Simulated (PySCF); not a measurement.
Isomers of C2H14Si4.

All values: CAM-B3LYP/def2-SVPD (PySCF) at GFN2-xTB geometries, gas phase, one conformer each. Core orbitals are frozen in the response; Δα² is half the sum of the squared differences of the principal polarisabilities.

Question: Rank by polarisability anisotropy Δα, highest first.
A. `[CH3:1][CH2:2][SiH2:3][SiH:4]([SiH3:5])[SiH3:6]` with C1–C2–Si3–Si4 71°, C2–Si3–Si4–Si5 -162°
B. `[CH3:1][Si@@H:2]([SiH3:3])[Si@@H:4]([CH3:5])[SiH3:6]` with C1–Si2–Si4–C5 -165°
C. `[SiH3][Si]([SiH3])([SiH3])CC`
D. `[CH3:1][CH2:2][SiH2:3][SiH2:4][SiH2:5][SiH3:6]` with C1–C2–Si3–Si4 61°, C2–Si3–Si4–Si5 -139°, Si3–Si4–Si5–Si6 101°

Answer: D (7.00 Å³), A (6.29 Å³), B (4.35 Å³), C (2.42 Å³).

Question: Rank by HOMO–LUMO gap, highest first.
A. `[CH3:1][CH2:2][SiH2:3][SiH2:4][SiH2:5][SiH3:6]` with C1–C2–Si3–Si4 61°, C2–Si3–Si4–Si5 -139°, Si3–Si4–Si5–Si6 101°
B. `[CH3:1][Si@@H:2]([SiH3:3])[Si@@H:4]([CH3:5])[SiH3:6]` with C1–Si2–Si4–C5 -165°
C. `[CH3:1][CH2:2][Si@H:3]([SiH3:4])[SiH2:5][SiH3:6]` with C1–C2–Si3–Si4 180°, C2–Si3–Si5–Si6 45°
D. `[SiH3:1][CH2:2][SiH2:3][CH:4]([SiH3:5])[SiH3:6]` with Si1–C2–Si3–C4 180°, C2–Si3–C4–Si5 -171°

Answer: D (10.41 eV), C (9.64 eV), A (9.45 eV), B (9.27 eV).

All values together:

```json
{"SMILES": "CC[Si@H]([SiH3])[SiH2][SiH3]", "μ (D)": "0.82", "HOMO (eV)": "-9.18", "LUMO (eV)": "0.46", "α (Å³)": "21.13", "Δα (Å³)": "4.44"}
{"SMILES": "[SiH3]C[SiH2]C([SiH3])[SiH3]", "μ (D)": "0.99", "HOMO (eV)": "-9.54", "LUMO (eV)": "0.87", "α (Å³)": "19.63", "Δα (Å³)": "6.37"}
{"SMILES": "CC[Si]([SiH3])([SiH3])[SiH3]", "μ (D)": "1.05", "HOMO (eV)": "-9.24", "LUMO (eV)": "0.48", "α (Å³)": "21.29", "Δα (Å³)": "2.42"}
{"SMILES": "CC[SiH2][SiH2][SiH2][SiH3]", "μ (D)": "0.78", "HOMO (eV)": "-9.13", "LUMO (eV)": "0.32", "α (Å³)": "21.31", "Δα (Å³)": "7.00"}
{"SMILES": "C[Si@@H]([SiH3])[Si@@H](C)[SiH3]", "μ (D)": "0.38", "HOMO (eV)": "-8.97", "LUMO (eV)": "0.30", "α (Å³)": "21.13", "Δα (Å³)": "4.35"}
{"SMILES": "CC[SiH2][SiH]([SiH3])[SiH3]", "μ (D)": "0.89", "HOMO (eV)": "-9.15", "LUMO (eV)": "0.50", "α (Å³)": "21.27", "Δα (Å³)": "6.29"}
```

Conformers: `[CH3:1][CH2:2][Si@H:3]([SiH3:4])[SiH2:5][SiH3:6]` with C1–C2–Si3–Si4 180°, C2–Si3–Si5–Si6 45°; `[SiH3:1][CH2:2][SiH2:3][CH:4]([SiH3:5])[SiH3:6]` with Si1–C2–Si3–C4 180°, C2–Si3–C4–Si5 -171°; `[CH3:1][CH2:2][SiH2:3][SiH2:4][SiH2:5][SiH3:6]` with C1–C2–Si3–Si4 61°, C2–Si3–Si4–Si5 -139°, Si3–Si4–Si5–Si6 101°; `[CH3:1][Si@@H:2]([SiH3:3])[Si@@H:4]([CH3:5])[SiH3:6]` with C1–Si2–Si4–C5 -165°; `[CH3:1][CH2:2][SiH2:3][SiH:4]([SiH3:5])[SiH3:6]` with C1–C2–Si3–Si4 71°, C2–Si3–Si4–Si5 -162°.

Run times: 6 timed runs behind this (TDDFT CAM-B3LYP/def2-SVPD; inputs of 20 atoms) took 84 s to 2.4 min of wall time each (median 1.8 min), on one thread of Arm Neoverse N1 or Arm Neoverse V1. The hosts were shared, so the times are rough.
